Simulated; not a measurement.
Es90+, 9 electrons, occupied as [He] 2s2 2p5 (the NIST ground configuration). Calculated with a radial shooting solver on a logarithmic mesh with Libxc functionals: scalar-relativistic Kohn-Sham, BLYP, spin-polarised, spherical densities, finite nucleus; open shells are filled with parallel spins first (spin-orbit coupling, left out, can overturn this in heavy ions); Fermi nuclear charge, rms radius 5.85 fm (estimated from 0.836 A^(1/3) + 0.57 fm).

Unscreened Slater integrals over Kohn-Sham orbitals (cm^-1). They are taken over the spin-up orbitals. Empty in this configuration: 3s.

integral,value
"F0(2p,2p)",4200600
"F2(2p,2p)",1970300
"F0(2p,2s)",4040700
"G1(2p,2s)",2366600
"F0(2p,1s)",5769700
"G1(2p,1s)",1077700
"F0(2p,3s)",2091200
"G1(2p,3s)",228730
"F0(2s,2s)",3957600
"F0(2s,1s)",5698900
"G0(2s,1s)",638160
"F0(2s,3s)",2074700
"G0(2s,3s)",187220
"F0(1s,1s)",1.7415e+07
"F0(1s,3s)",2482000
"G0(1s,3s)",148280
"F0(3s,3s)",1606100

Derived for the open shells (J is the average intra-shell exchange parameter used in DFT+U). 2p: J = F2/5 = 394100 cm^-1.

Run time: the run behind this took 0.13 s of wall time on one thread (processor not recorded).
